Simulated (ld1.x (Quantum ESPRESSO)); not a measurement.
## Which change was made? (Po, TM)

ld1.x (Quantum ESPRESSO) 7.5 input, shortened:

```
&input
   title='Po', zed=84., rel=1, dft='PZ', iswitch=3,
   config='[Xe] 4f14 5d10 6s2 6p2.5'
 /
 &inputp
   pseudotype=2, tm=.true., lloc=-2, rcloc=1.20,
   nlcc=.true., new_core_ps=.true., rcore=1.20
 /
3
6S  1  0   2.00   0.00  1.55  1.55  0.0
6P  2  1   2.50   0.00  1.75  1.75  0.0
5D  3  2  10.00   0.00  1.20  1.20  0.0
 &test
   configts(1)='5d10 6s2 6p2.5'
 /
```

Cutoffs, loose and tight: the cutoffs (Ry, on a coarse ladder) from which the occupation-weighted sum of valence levels, in a spherical-Bessel basis at the reference potential, stays within 10 and 1 mRy of its value at 400 Ry. They do not see the model core or the augmentation charge, which bear on the density cutoff. Test errors are all-electron minus pseudo excitation energies from the reference, over the configurations 5d10 6s2 6p4; 5d10 6s2 6p3; 5d10 6s2 6p2; 5d10 6s2 6p3.5; 5d9 6s2 6p5; 5d10 6s2 6p0; 5d10 6s2 6p1 (two spin-polarised tests are not counted in the largest error); variants that change the core or the reference have their own tests.

The base gives: outcome: generated; cutoff, loose: 100 Ry; cutoff, tight: 140 Ry; bound ghosts: s, p; largest test error (meV): -314.

Q: After one change the result is: outcome: failed: run_pseudo: Errors in PS-KS equation. Which change was it?
A. wave 5d (bound): rc 1.20 bohr becomes 5d (bound): rc 1.72 bohr
B. core [Xe] 4f14 5d10, valence charge 6; reference 6s2 6p4; waves now 6s (bound): rc 1.95 bohr; 6p (bound): rc 2.15 bohr; local potential the p channel; core correction a·sin(br)/r model core inside 1.65 bohr
C. local potential all-electron potential smoothed inside 1.02 bohr (lloc = -2)
D. type ultrasoft; waves now 6s (bound): rcut 1.35, rcutus 1.55 bohr; 6s channel at -1.75 Ry: rcut 1.35, rcutus 1.55 bohr; 6p (bound): rcut 1.50, rcutus 1.75 bohr; 6p channel at -0.8 Ry: rcut 1.50, rcutus 1.75 bohr; 5d (bound): rcut 1.05, rcutus 1.20 bohr; 5d channel at -2.75 Ry: rcut 1.05, rcutus 1.20 bohr; local potential all-electron potential smoothed inside 1.15 bohr (lloc = -1); augmentation built from norm-conserving waves at rcut, not smoothed further

A: D. The others give: core [Xe] 4f14 5d10, valence charge 6; reference 6s2 6p4; waves now 6s (bound): rc 1.95 bohr; 6p (bound): rc 2.15 bohr; local potential the p channel; core correction a·sin(br)/r model core inside 1.65 bohr → outcome: generated; cutoff, loose: 30 Ry; cutoff, tight: 50 Ry; bound ghosts: none; largest test error (meV): -155 | local potential all-electron potential smoothed inside 1.02 bohr (lloc = -2) → outcome: generated; cutoff, loose: 100 Ry; cutoff, tight: 140 Ry; bound ghosts: s, p; largest test error (meV): -187 | wave 5d (bound): rc 1.20 bohr becomes 5d (bound): rc 1.72 bohr → outcome: generated; cutoff, loose: 70 Ry; cutoff, tight: 120 Ry; bound ghosts: s, p; largest test error (meV): -316.

Timing: 5 timed runs behind this (1 unconverged or failed) lasted 1.5 to 3.2 s of wall time each (median 2.5 s), on one thread (processor not recorded).
